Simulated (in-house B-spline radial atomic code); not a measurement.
A calculation on Sg II (Sg+) (an excited or competing configuration): its settings, and results tabulated from the run. Computed with a B-spline radial code for spherical atoms: Dirac-Hartree-Fock, average of configuration, Fermi nucleus of rms radius 5.96664 fm.

Command:
```bash
python run_scf.py task.json out
```
Settings (nuclear radius in fm, mass in u):
```
Z                106
configuration    [Rn] 5f13 6d3 7s2 8g1
hamiltonian      dirac
method           hf
spin_polarised   False
nucleus          fermi
rms_radius       5.96664
atomic_mass      269.12849
speed_of_light   137.035999084
```

Output (hartree, bohr):
```
 radial grid: 92 intervals, B-splines of order 8, outer radius 173.4 bohr

 iter        energy (Eh)    residual
    1      -40716.096617    3.23e+00
    2      -40721.429670    2.81e-01
    3      -40721.833819    9.79e-02
    4      -40721.866215    3.92e-02
    5      -40721.870731    7.98e-03
    6      -40721.871156    9.54e-04
    7      -40721.871163    6.86e-05
    8      -40721.871164    2.77e-05
    9      -40721.871164    6.86e-06
   10      -40721.871164    1.10e-06
   11      -40721.871164    2.70e-08

 total energy                    -40721.87116
 kinetic                           54875.5585
 electron-nucleus                -109696.0534
 electron-electron                 14098.6238

 first-order corrections (not in the total)
   Gaunt                            71.4394
   retardation                      -7.3525
   frequency dependence             -1.9854
   self-energy                      65.0926
   Uehling                         -20.7931
   Wichmann-Kroll                    1.2680
   recoil                            0.0428

 orbital      occ     eigenvalue          <r>       <r^2>       <1/r>     <1/r^3>     <1/r^2>       r_max    small
 1s1/2      2.000     -6104.8710    0.0108774 0.000170398     162.551           -     82414.3    0.006084  1.79e-01
 2s1/2      2.000     -1216.9097    0.0446899  0.00244483     42.6795           -     15190.9     0.03843  4.35e-02
 2p1/2      2.000     -1179.4527    0.0352887  0.00161819     42.8603           -     5249.74     0.02602  4.39e-02
 2p3/2      4.000      -886.3081    0.0475922   0.0027668     26.9009     59763.8     1000.54     0.03694  3.45e-02
 3s1/2      2.000      -325.1656     0.117512   0.0159901     15.1739           -     3682.34      0.1097  1.52e-02
 3p1/2      2.000      -307.7544     0.109354   0.0141229     15.1235           -     1342.61      0.1005  1.52e-02
 3p3/2      4.000      -237.2269      0.13122   0.0200792     10.8918     15850.6     261.318      0.1217  1.25e-02
 3d3/2      4.000      -210.5854     0.112357   0.0148335      10.772     2845.89     147.465     0.09262  1.23e-02
 3d5/2      6.000      -197.8078     0.118491   0.0163701     10.0663     1990.47     124.708     0.09799  1.17e-02
 4s1/2      2.000       -92.3886     0.252722   0.0722945     6.47443           -        1049      0.2431  5.80e-03
 4p1/2      2.000       -84.1008     0.249033   0.0708013     6.37527           -     381.171       0.238  5.71e-03
 4p3/2      4.000       -64.2585     0.288799   0.0948444     4.96586     4545.84     76.8364      0.2768  4.71e-03
 4d3/2      4.000       -51.3732     0.281327   0.0911927     4.78811     791.124     42.1527      0.2633  4.47e-03
 4d5/2      6.000       -47.9733     0.292471   0.0983284     4.53774     535.715      35.794      0.2738  4.23e-03
 5s1/2      2.000       -23.9007     0.509716    0.290581     2.93562           -     294.493      0.4903  2.05e-03
 5p1/2      2.000       -20.2741     0.522058    0.306217     2.82502           -     103.327      0.4978  1.95e-03
 5p3/2      4.000       -14.9104      0.60205    0.406796     2.29416     1193.91     21.1191       0.572  1.56e-03
 4f5/2      6.000       -31.0309     0.273306   0.0864148     4.30128     141.699     22.2078      0.2263  3.86e-03
 4f7/2      8.000       -30.0671     0.278548   0.0896061     4.20798     129.843     21.1411      0.2308  3.76e-03
 5d3/2      4.000        -9.5507     0.648045    0.476381     2.07931     182.604     10.5839      0.5983  1.33e-03
 5d5/2      6.000        -8.7469      0.67418    0.515277     1.97812     120.928     8.95513       0.621  1.24e-03
 6s1/2      2.000        -4.7749      1.08103     1.30499     1.27241           -     66.8568       1.002  5.60e-04
 6p1/2      2.000        -3.4764       1.1689      1.5335      1.1648           -     21.2714       1.065  4.82e-04
 6p3/2      4.000        -2.4152      1.40488     2.21635    0.926561     205.763      3.9423       1.259  3.31e-04
 5f5/2      5.571        -2.5367     0.829607    0.807459      1.5693     21.6309     4.14981      0.6934  8.24e-04
 5f7/2      7.429        -2.3897     0.850303    0.849255     1.52824     19.3593     3.90045      0.7074  7.89e-04
 6d3/2      1.200        -1.0272      1.87693     4.03294    0.682938     19.0795      1.3317        1.57  1.82e-04
 6d5/2      1.800        -0.9669       1.9783     4.47254    0.642268      11.854       1.088       1.657  1.60e-04
 7s1/2      2.000        -0.9082      2.64603      7.8113    0.482106           -     9.69422       2.369  9.46e-05
 8g7/2      0.444        -0.0313      42.9474     2083.53   0.0313455  0.00017847  0.00175631        48.8  8.37e-07
 8g9/2      0.556        -0.0313       42.946     2083.41   0.0313482 0.000178614   0.0017569        48.8  8.37e-07
```

Time taken, with all properties: 8.3 s on 1 thread of Arm Neoverse V2, with other jobs on the host.

For the Dirac Hamiltonian the kinetic term is c α·p + (β - 1)c².
